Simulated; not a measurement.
Kinetic energies: the exact non-interacting value of the Kohn-Sham orbitals and orbital-free approximations, in hartree. Species: K [Ar] 4s1; Bi [Hg] 6p3. Calculated with a radial shooting solver on a logarithmic mesh with Libxc functionals: non-relativistic Kohn-Sham, exchange-only PBE, spin-polarised, spherical densities, point nucleus. Every spin shell is full or empty, so the densities are truly spherical. Functionals are evaluated on that one density, not self-consistently.

functional,K,Bi
exact,598.980,20094.2
Thomas-Fermi,557.10,19179
von Weizsacker,344.48,7025.4
TF + vW/9,595.38,19960
TF + vW/5,626.00,20584
APBEK,600.45,20105
revAPBEK,602.37,20132
Thakkar,598.09,19937
Pearson,590.55,19930
LKT,769.66,23248
PG1,736.29,22552
DePristo-Kress,599.30,20056
Ernzerhof,598.63,20001

Cost: of two timed runs behind this, the shorter took 0.21 s of wall time and the longer 0.46 s, on one thread (processor not recorded).
